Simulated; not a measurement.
`NB(O)O` + `C[SeH]` → `C[Se]B(O)O` + NH₃  (ligand exchange at a B–N bond)

Isolated molecules relaxed with PBE0-D4/def2-TZVP; ΔE leaves out vibrations. CCSD(T)/CBS adds triple-zeta CCSD(T) − MP2 to the extrapolated MP2 energy (def2 sets, frozen cores). This one scheme is used for every species. Functionals use def2-TZVPP. B3LYP here is the variant with VWN-RPA as its local correlation; programs differ in this. For Se outer-core shells are correlated without core-valence functions, which leaves a few kJ/mol of doubt a bond. Scalar relativity is left out up to krypton. Each species was taken in one conformer, which may not be the lowest.

Q: Is it downhill or uphill in electronic energy at CCSD(T)/CBS, and by how much? (An estimate is asked.)

A: the program gave: Uphill: ΔE = +0.31 eV.

Q: What do these levels give: r2SCAN-D4, B3LYP-D4, ωB97X-V, PBE, r2SCAN, MP2/def2-TZVPP, SCS-MP2/def2-TZVPP, CCSD/def2-TZVPP, HF/def2-QZVPP, SCS-MP2/def2-QZVPP, MP2/CBS(def2), CCSD/CBS(def2)? (Estimate.)

A: the program gave: r2SCAN-D4 0.32, B3LYP-D4 0.37, ωB97X-V 0.36, PBE 0.32, r2SCAN 0.34, MP2/def2-TZVPP 0.27, SCS-MP2/def2-TZVPP 0.33, CCSD/def2-TZVPP 0.37, HF/def2-QZVPP 0.56, SCS-MP2/def2-QZVPP 0.32, MP2/CBS(def2) 0.26, CCSD/CBS(def2) 0.35 eV.

Largest T1 diagnostic among the species: 0.011.

From PBE to PBE0 (25 % exact exchange), in def2-TZVPP and without D4, ΔE moves by +0.04 eV. In def2-TZVPP, CCSD(T) changes the Hartree–Fock value by −0.23 eV (the triples alone add −0.05 eV) and MP2 changes it by −0.28 eV.

Wall times of runs on species here (4 to 10 atoms): PBE0-D4/def2-TZVPP single point (4 runs), 0.46 to 6.5 s each; PBE0-D4/def2-TZVP vibrational analysis (3 runs), 7.5 s to 2.7 min each. They ran on 2 threads of AMD EPYC 7R13 (where recorded). Some hosts were shared with other jobs. The program was a development build.
